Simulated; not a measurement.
Input (CCSDT(Q)/cc-pV(D+d)Z): A basis named .json is the Basis Set Exchange file of that set.

Input:
```yaml
crystal:
  periodic: [false, false, false]
  atoms:
    - {symbol: Al, position_ang: [-0.67919570, -0.71790375, -0.47292592]}
    - {symbol: H, position_ang: [-0.35746428, -2.21831347, -0.11118107]}
    - {symbol: H, position_ang: [-2.14495809, -0.16813026, -0.65949711]}
    - {symbol: Cl, position_ang: [0.85847301, 0.33988712, -1.53093981]}
    - {symbol: S, position_ang: [-0.26015939, 0.26861989, 1.85490681]}
    - {symbol: H, position_ang: [1.07383928, 0.09836627, 1.82733931]}
    - {symbol: H, position_ang: [-0.17336358, 1.54482717, 1.43884358]}
basis:
  gaussian:
    orbitals: cc-pV_D+d_Z.json
magnetization: {spin_polarized: false}
correlation: {method: ccsdt_q, electrons: outside_noble_gas}
```

Output:

```
Functional definition: HF
integrals: 0.14 GiB planned
1722 factors; integrals over basis functions are off by at most 1.8e-7 eV
mean field: 0.48 GiB planned
mean field evaluation 1: about -29968.2939 eV, gradient 1.7e1 eV
mean field evaluation 2: about -29968.3179 eV, gradient 1.7e1 eV
mean field evaluation 4: about -29969.6004 eV, gradient 1.7e0 eV
mean field evaluation 8: about -29969.6178 eV, gradient 1.0e-1 eV
mean field evaluation 16: about -29969.4633 eV, gradient 5.6e0 eV
mean field -29969.61788862 eV, -1101.3631432701 hartree, gradient 3.0e-6 eV, S^2 0.000000; 0 other end points of the search recorded, 0 dependent functions left out
15 core orbitals not correlated
reference -29969.61788862 eV, -1101.3631432701 hartree; 10, 10 occupied and 64, 64 virtual orbitals, 1722 factors
second order -9.73069473 eV of doubles, -0.00000000 eV of singles
coupled cluster: 4.40 GiB planned
cycle   1  -10.77250395 eV  change    -1.0e0 eV  update   8.3e-2
cycle   2  -11.32761619 eV  change   -5.6e-1 eV  update   3.2e-2
cycle   3  -11.41617935 eV  change   -8.9e-2 eV  update   1.4e-2
cycle   4  -11.40634671 eV  change    9.8e-3 eV  update   4.1e-3
cycle   5  -11.40737003 eV  change   -1.0e-3 eV  update   1.8e-3
cycle   6  -11.40762377 eV  change   -2.5e-4 eV  update   5.4e-4
cycle   7  -11.40740037 eV  change    2.2e-4 eV  update   2.3e-4
cycle   8  -11.40737979 eV  change    2.1e-5 eV  update   8.0e-5
cycle   9  -11.40741710 eV  change   -3.7e-5 eV  update   3.4e-5
cycle  10  -11.40742829 eV  change   -1.1e-5 eV  update   1.2e-5
cycle  11  -11.40742029 eV  change    8.0e-6 eV  update   4.9e-6
cycle  12  -11.40741857 eV  change    1.7e-6 eV  update   2.2e-6
perturbative correction -0.01854809 eV, -0.0006816298 hartree
Total energy: -29981.04385528 eV, -1101.7830398000 hartree
```
